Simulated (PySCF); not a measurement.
NICS in rings of unrelated molecules.

Definitions: NICS(0) = −σiso at the ring centroid; NICS(1) = −σiso and NICS(1)zz = −σzz at ±1 Å along the ring normal z. Level: GIAO PBE0/pcSseg-1 (PySCF, non-relativistic, gas phase) on the GFN2-xTB geometries, one conformer each. Atom numbers follow the mapped SMILES.

Question: Order these rings by mean NICS(1)zz, lowest (most negative) first (ppm).
A. ring C3–C4–S5–C6–C10 in `[N:1]#[C:2][c:3]1[cH:4][s:5][c:6]([C:7](=[O:8])[F:9])[cH:10]1`
B. ring C5–C6–C7 in `[Cl:1][CH2:2][CH2:3][O:4][CH:5]1[CH2:6][CH2:7]1`
C. ring C2–C3–C6 in `[CH2:1]=[C:2]1[C@@H:3]([CH2:4][SiH3:5])[C@H:6]1[O:7][SiH2:8][F:9]`
D. ring C2–C3–C4–N5–C8 in `[NH2:1][C@@H:2]1[CH2:3][CH2:4][N:5]([SiH2:6][OH:7])[CH2:8]1`
E. ring C6–C7–C8–C9–C10–C11 in `[SiH3:1][c:2]1[cH:3][cH:4][p:5][c:6]2[cH:7][cH:8][cH:9][cH:10][c:11]12`
F. ring C2–C3–N4–C5–C6–C8 in `[CH3:1][C@@H:2]1[CH:3]=[N:4][CH2:5][C@H:6]([F:7])[C@@H:8]1[SH:9]`
G. ring C3–C4–C5–O6–C7 in `[Cl:1][CH2:2][C@H:3]1[CH2:4][CH2:5][O:6][CH2:7]1`

Answer: E (-30.4), A (-24.7), B (-20.1), C (-15.7), G (-6.8), D (-4.5), F (1.4).

```json
{"SMILES": "[SiH3]c1ccpc2ccccc12", "ring": "6-membered carbocycle; formal bonds all aromatic", "NICS(0)": "-9.1", "NICS(1)": "-12.2", "NICS(1)zz": "-30.4", "HOMA": "0.87", "rms pucker (Å)": "0.00", "ring atoms with four or more neighbours": "0"}
{"SMILES": "N#Cc1csc(C(=O)F)c1", "ring": "5-membered ring with S; formal bonds all aromatic", "NICS(0)": "-12.9", "NICS(1)": "-11.3", "NICS(1)zz": "-24.7", "HOMA": "0.87", "rms pucker (Å)": "0.00", "ring atoms with four or more neighbours": "0"}
{"SMILES": "ClCCOC1CC1", "ring": "3-membered carbocycle; formal bonds all single", "NICS(0)": "-40.2", "NICS(1)": "-8.4", "NICS(1)zz": "-20.1", "HOMA": "–", "rms pucker (Å)": "0.00", "ring atoms with four or more neighbours": "3"}
{"SMILES": "C=C1[C@@H](C[SiH3])[C@H]1O[SiH2]F", "ring": "3-membered carbocycle; formal bonds all single", "NICS(0)": "-27.1", "NICS(1)": "-7.5", "NICS(1)zz": "-15.7", "HOMA": "–", "rms pucker (Å)": "0.00", "ring atoms with four or more neighbours": "2"}
{"SMILES": "ClC[C@H]1CCOC1", "ring": "5-membered ring with O; formal bonds all single", "NICS(0)": "-7.7", "NICS(1)": "-3.7", "NICS(1)zz": "-6.8", "HOMA": "–", "rms pucker (Å)": "0.16", "ring atoms with four or more neighbours": "4"}
{"SMILES": "N[C@@H]1CCN([SiH2]O)C1", "ring": "5-membered ring with N; formal bonds all single", "NICS(0)": "-5.5", "NICS(1)": "-3.7", "NICS(1)zz": "-4.5", "HOMA": "–", "rms pucker (Å)": "0.17", "ring atoms with four or more neighbours": "4"}
{"SMILES": "C[C@@H]1C=NC[C@H](F)[C@@H]1S", "ring": "6-membered ring with N; formal bonds 1 double, 5 single", "NICS(0)": "0.8", "NICS(1)": "-1.7", "NICS(1)zz": "1.4", "HOMA": "–", "rms pucker (Å)": "0.18", "ring atoms with four or more neighbours": "4"}
```

NICS(0) gives another order. The isotropic NICS(1) ties some rings at the printed digit and otherwise keeps the order. HOMA uses Krygowski's 1993 parameters; it is left out where a ring has a four-coordinate atom, a triple bond, no multiple bond or a kind of bond without parameters. NICS(1) and NICS(1)zz are means over the two faces.

Cost: 7 timed runs behind this (PBE0/pcSseg-1 NMR shielding; inputs of 12 to 20 atoms) needed 27 to 87 s of wall time each (median 61 s), on one thread of various AMD EPYC and Arm Neoverse processors (where recorded). Some hosts were shared, so the times are rough.
